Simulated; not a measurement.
```yaml
crystal:
  periodic: [false, false, false]
  atoms:
    - {symbol: Sr, position_ang: [3.700245, 2.884418, 0.100266]}
    - {symbol: Sr, position_ang: [-1.783438, 4.576244, 0.488991]}
    - {symbol: Sr, position_ang: [-1.646592, -4.412102, -0.260777]}
    - {symbol: Sr, position_ang: [3.795830, -2.708673, -0.091298]}
    - {symbol: Sr, position_ang: [-5.101178, 0.069820, 0.256926]}
    - {symbol: Te, position_ang: [1.250498, 4.693545, 0.222026]}
    - {symbol: Te, position_ang: [-4.248357, -2.821204, -0.197651]}
    - {symbol: Te, position_ang: [-4.400731, 3.012959, 0.639784]}
    - {symbol: Te, position_ang: [4.957809, 0.108389, 0.002808]}
    - {symbol: Te, position_ang: [1.396013, -4.587696, -0.170475]}
basis:
  gaussian: {orbitals: def2-TZVP, initial_orbitals: start.molden}
total_charge: 1
magnetization: {spin_polarized: true, initial_magnetization: 1}
hamiltonian: {xc: pbe0, dispersion: d4}
scf: {omitted_lower_state_checks: [starts]}
output: {orbitals: {seedname: orbitals}}
```

The file start.molden holds the orbitals of an earlier run on this structure, at another level or in another basis.

```sh
$ dft run in.yaml --threads 4 --pin off --events-out ev --progress --plain --max-ram 6963MiB
```

Task: Does this run fit into the memory that it is given?

Result: No. It has 415 basis functions, and the program plans for 8 GiB where 7 GiB are given.

The PBE0-D4/def2-TZVP single point behind this (10 atoms in its input) lasted 5.5 s of wall time on 4 threads of Intel Xeon Platinum 8488C. The host was shared with other jobs. The program was a development build.
